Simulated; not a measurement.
Input (B3LYP/def2-TZVPD):

Input:
```yaml
crystal:
  periodic: [false, false, false]
  atoms:
    - {symbol: C, position_ang: [-1.02151573, -0.28340940, 0.11314712]}
    - {symbol: C, position_ang: [0.42085633, -0.09364926, 0.23265064]}
    - {symbol: Cl, position_ang: [1.25187985, -1.67597572, 0.23180861]}
    - {symbol: Cl, position_ang: [1.06718525, 0.94459575, -1.13853656]}
    - {symbol: Cl, position_ang: [-2.06346982, 0.89755613, 0.75171762]}
    - {symbol: H, position_ang: [-1.44709570, -0.99713223, -0.57459344]}
    - {symbol: H, position_ang: [0.70593248, 0.43448974, 1.13498269]}
basis:
  gaussian:
    orbitals: def2-TZVPD
hamiltonian:
  xc: {name: B3LYP}
magnetization: {spin_polarized: true, initial_magnetization: 1}
output: {forces: true}
```

End of the output:

```
mean field evaluation 4: about -39676.0408 eV, gradient 2.7e0 eV
mean field evaluation 8: about -39676.0775 eV, gradient 1.3e-1 eV
mean field evaluation 16: about -39676.1320 eV, gradient 5.3e-4 eV
mean field -39676.13200264 eV, -1458.0709576488 hartree, gradient 3.3e-5 eV, S^2 0.755248; 0 other end points of the search recorded, 0 dependent functions left out
the calculation of the forces begins
reference -39676.13231568 eV, -1458.0709691528 hartree; 33, 32 occupied and 197, 198 virtual orbitals, 1338 factors
Total energy: -39676.13231568 eV, -1458.0709691528 hartree
Atom 0 at    -1.021516    -0.283409     0.113147 Å, force    -0.010432     0.006251    -0.003204 eV/Å
Atom 1 at     0.420856    -0.093649     0.232651 Å, force    -0.006200    -0.003945     0.008970 eV/Å
Atom 2 at     1.251880    -1.675976     0.231809 Å, force     0.028993    -0.035703     0.006847 eV/Å
Atom 3 at     1.067185     0.944596    -1.138537 Å, force     0.040095     0.028729    -0.037375 eV/Å
Atom 4 at    -2.063470     0.897556     0.751718 Å, force    -0.047829     0.009823     0.018198 eV/Å
Atom 5 at    -1.447096    -0.997132    -0.574593 Å, force    -0.017063    -0.008499    -0.001671 eV/Å
Atom 6 at     0.705932     0.434490     1.134983 Å, force     0.012436     0.003344     0.008234 eV/Å
Dipole moment:    -0.197655    -0.041977     0.151275 e Å
```
